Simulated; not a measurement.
All-electron atom: Sc3+ in [Ar] (the NIST ground configuration). All-electron calculation, scalar-relativistic Kohn-Sham, BP86, spin-polarised, spherical densities, finite nucleus; Fermi nuclear charge, rms radius 3.5459 fm. Program: a radial shooting solver on a logarithmic mesh with Libxc functionals.

Normalised radial functions P(r) = r R(r), r in bohr:

r,2s,2p
0.003417,0.1814,0.0036
0.003883,0.2038,0.0046
0.004378,0.2271,0.0057
0.004936,0.2526,0.0072
0.005566,0.2805,0.0090
0.006275,0.3110,0.0113
0.007075,0.3441,0.0142
0.007978,0.3798,0.0178
0.008995,0.4182,0.0222
0.01022,0.4618,0.0283
0.01153,0.5051,0.0353
0.013,0.5502,0.0441
0.01465,0.5966,0.0549
0.01652,0.6436,0.0682
0.01863,0.6901,0.0846
0.021,0.7349,0.1047
0.02368,0.7762,0.1292
0.02691,0.8141,0.1611
0.03035,0.8414,0.1974
0.03421,0.8576,0.2409
0.03858,0.8597,0.2925
0.04349,0.8439,0.3534
0.04904,0.8066,0.4244
0.05529,0.7440,0.5063
0.06234,0.6527,0.5997
0.07085,0.5206,0.7119
0.07989,0.3624,0.8282
0.09007,0.1712,0.9538
0.1016,-0.0510,1.0861
0.1145,-0.2990,1.2214
0.1291,-0.5650,1.3549
0.1456,-0.8380,1.4803
0.1641,-1.1042,1.5902
0.1865,-1.3624,1.6815
0.2103,-1.5627,1.7343
0.2371,-1.7066,1.7481
0.2674,-1.7817,1.7181
0.3015,-1.7809,1.6423
0.3399,-1.7041,1.5223
0.3832,-1.5589,1.3641
0.4321,-1.3602,1.1773
0.4911,-1.1124,0.9612
0.5537,-0.8712,0.7581
0.6243,-0.6436,0.5688
0.7039,-0.4463,0.4038
0.7936,-0.2886,0.2695
0.8948,-0.1726,0.1679
1.009,-0.0948,0.0968
1.138,-0.0473,0.0513
1.293,-0.0200,0.0234
1.458,-0.0079,0.0101
1.644,-0.0027,0.0038
1.853,-0.0008,0.0013
2.089,-0.0002,0.0004
2.356,0.0000,0.0001
2.656,0.0000,0.0000
2.995,0.0000,0.0000
3.404,0.0000,0.0000
3.838,0.0000,0.0000
4.327,0.0000,0.0000
4.879,0.0000,0.0000

2s: eigenvalue -507.81 eV, 1 radial node at r = 0.0989 bohr, <r> = 0.343 bohr, 90 % of the charge inside 0.534 bohr. 2p: eigenvalue -421.65 eV, 0 radial nodes, <r> = 0.308 bohr, 90 % of the charge inside 0.507 bohr.

The run behind this took 0.24 s of wall time on one thread (processor not recorded).
